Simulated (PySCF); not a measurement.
**Shieldings and the share of exact exchange**

Molecule: SMILES [C](#C)[GeH2][N]=C, C3H5GeN.

Numbering as in the mapped SMILES `[CH:1]#[C:2][GeH2:3][N:4]=[CH2:5]`. Each H is labelled by its parent atom. Ha(C5) is cis to Ge3; Hb(C5) is trans to Ge3.

GIAO shieldings (ppm, equivalent atoms averaged) in PySCF 2.14 on the PBE0-D3(BJ)/def2-SVP geometry, basis pcSseg-2, gas phase, non-relativistic:

```tsv
functional	exact exchange (%)	σ(C5)	σ(C2)	σ(Ge3)
BLYP	0	-2.1	92.6	1381.9
BP86	0	0.3	96.2	1393.2
PBE	0	-0.3	95.8	1403.2
B3LYP	20	0.2	95.1	1427.1
PBE0	25	2.9	99.0	1459.5
BHandHLYP	50	4.8	99.1	1495.7
HF	100	15.6	107.5	1607.9
```

(1) Fit each shielding as a line in the percentage of exact exchange.

(2) What does the line predict for mPW1PW91 (25 %), and what does the run give?

## Answers

(1) σ(C5) = -1.4 + 0.16 x (rms 1.3 ppm); σ(C2) = 94.5 + 0.12 x (rms 1.5 ppm); σ(Ge3) = 1393.0 + 2.14 x (rms 8.4 ppm). The functionals also differ in their semilocal parts, which the line can't hold; Hartree–Fock has no correlation at all.

(2) σ(C5): 2.6 predicted, 2.5 computed; σ(C2): 97.5 predicted, 98.5 computed; σ(Ge3): 1446.5 predicted, 1453.5 computed ppm.

Time and hardware: 8 timed runs behind this (inputs of 10 atoms) needed 22 to 52 s of wall time each (median 46 s), on one thread of Arm Neoverse N1 or Arm Neoverse V1. Of these: HF/pcSseg-2 NMR shielding, 22 s; PBE0/pcSseg-2 NMR shielding, 52 s. Each time covers all that its run computed. The hosts were shared with other jobs.
